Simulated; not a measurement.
The gradient vanishes at this geometry of AlGaH4.

```xyz
6

Al    -0.4739     0.0000    -1.1953
Ga     0.4708     0.0000     1.1850
H     -0.7843     1.3656    -1.9757
H     -0.7843    -1.3656    -1.9757
H      0.7860     1.3408     1.9808
H      0.7860    -1.3408     1.9808
```
Charge 0, spin multiplicity 1.

Minimum or saddle, according to PBE-D3(BJ)/def2-TZVP, restricted?

First-order saddle, 190i cm⁻¹. Modes (cm⁻¹): 190i, 270, 284, 432, 452, 546 (the lowest ones). The lowest imaginary mode moves mainly H6, H5, H4, H3. Stepping along it and relaxing lowers the energy by 2.75 kcal/mol: the network is kept, and the end is three-dimensional, 5 bonds (1 Al with 3 neighbours, 1 Ga with 3 neighbours), SMILES [AlH2][GaH2] (that point against this one: Al–Ga 2.51 against 2.56 Å; H–Al–Ga–H torsions 90° against 0/180°), and the point group is then C2v (minimum). The finite-difference Hessian keeps the D3 coordination weights fixed. Another start of this set ends 1.53 kcal/mol lower than the final point (three-dimensional, 5 bonds (1 Al with 4 neighbours, 1 Ga with 2 neighbours); Cs).
